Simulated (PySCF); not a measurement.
Input for PySCF:
```python
from pyscf import gto, scf

mol = gto.M(
    atom='''
Si    1.469501    0.675243   -0.004315
C     0.249959   -0.773362   -0.140745
Si   -1.582865   -0.324499    0.068147
H     2.839701    0.182994   -0.185178
H     1.181014    1.668952   -1.040543
H     1.358676    1.297376    1.316715
H     0.513805   -1.524899    0.604684
H     0.384534   -1.254531   -1.110514
H    -1.982528    0.632796   -0.965442
H    -1.804865    0.261220    1.391816
H    -2.402995   -1.534148   -0.060719
''',
    basis='def2-sv(p)',
    charge=1,
    spin=1,
    verbose=4,
)

mf = scf.UHF(mol)
mf.kernel()
```

What does this run give for the total energy, Mulliken (on the basis functions themselves) charges in atom order?


```yaml
total_energy: -619.7840 Eh
Mulliken (on the basis functions themselves) charges in atom order: Si1 0.44, C2 -0.75, Si3 0.44, H4 0.07, H5 0.04, H6 0.04, H7 0.29, H8 0.29, H9 0.04, H10 0.04, H11 0.07
```

These values belong to the state on which the SCF converged, which isn't shown to be the lowest.
